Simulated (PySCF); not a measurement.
Positional isomers: benzothiophene silyl+ethynyl. Gas-phase values, no solvent. Strings in code marks are SMILES.

All values below come from PySCF with PBE-D3(BJ)/def2-TZVP // PBE-D3(BJ)/def2-SVP. Excitations are Tamm–Dancoff values on a coarser integration grid. The basis has no diffuse functions, so Rydberg states are missing or too high.

```
species                       T1 excitation (TDA) (eV)  LUMO (eV)  dipole moment (D)
----------------------------  ------------------------  ---------  -----------------
`C#Cc1c([SiH3])ccc2ccsc12`                        2.76      -2.43               1.62
`C#Cc1c([SiH3])ccc2sccc12`                        2.73      -2.44               1.26
`c1cccc2c1c(C#C)c([SiH3])s2`                      2.69      -2.41               0.91
`C#Cc1cc([SiH3])c2sccc2c1`                        3.04      -2.21               1.32
`C#Cc1cc2c([SiH3])cccc2s1`                        2.65      -2.57               0.62
`C(#C)c1sc2c([SiH3])cccc2c1`                      2.70      -2.49               1.32
`c12cc(C#C)c([SiH3])cc2ccs1`                      2.83      -2.35               1.56
`C#Cc1ccc([SiH3])c2ccsc12`                        2.74      -2.49               0.44
```
